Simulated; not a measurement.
Problem. Cn0.25+, configuration [Rn] 5f14 6d9.75 7s2 (fractional occupations, a model configuration). All-electron calculation, Dirac Kohn-Sham, LDA (Slater exchange, Perdew-Wang correlation), spin-unpolarised, spherical densities, finite nucleus; open shells are shared between the two j in proportion to 2j + 1; Fermi nuclear charge, rms radius 6.07 fm (estimated from 0.836 A^(1/3) + 0.57 fm). Program: a radial shooting solver on a logarithmic mesh with Libxc functionals. Some entries of the table are withheld. Estimate them.

orbital,occ.,eigenvalue (eV),r(max) (bohr)
1s1/2,2,(1),0.005287
2s1/2,2,-38839.28,0.03466
2p1/2,2,(2),(3)
2p3/2,4,(4),(5)
3s1/2,2,-10397.31,0.09985
3p1/2,2,-9920.206,0.09067
3p3/2,4,-7304.010,0.1140
3d3/2,4,-6540.831,0.08609
3d5/2,6,-6093.269,0.09179
4s1/2,2,-2962.657,0.2212
4p1/2,2,-2727.062,0.2152
4p3/2,4,-1982.155,0.2579
4d3/2,4,-1611.594,0.2439
4d5/2,6,-1491.217,0.2548
4f5/2,6,-1004.481,0.2081
4f7/2,8,-969.0788,0.2127
5s1/2,2,-765.3948,0.4405
5p1/2,2,-659.5907,0.4440
5p3/2,4,-445.6354,0.5245
5d3/2,4,-290.6492,0.5421
5d5/2,6,-260.3844,0.5648
6s1/2,2,-137.5776,0.8748
6p1/2,2,-99.5079,0.9177
5f5/2,6,-77.9549,(6)
5f7/2,8,-71.6244,(7)
6p3/2,4,-55.3963,1.113
6d3/2,3.9,-12.9171,1.343
7s1/2,2,-11.7825,2.064
6d5/2,5.85,-9.6559,1.431

Solution. 
(1) 1s1/2 eigenvalue (eV): -191202.0
(2) 2p1/2 eigenvalue (eV): -37889.69
(3) 2p1/2 r(max) (bohr): 0.02256
(4) 2p3/2 eigenvalue (eV): -27061.14
(5) 2p3/2 r(max) (bohr): 0.03459
(6) 5f5/2 r(max) (bohr): 0.6084
(7) 5f7/2 r(max) (bohr): 0.6210

Run time: the calculation behind this took 0.24 s of wall time on one thread (processor not recorded).
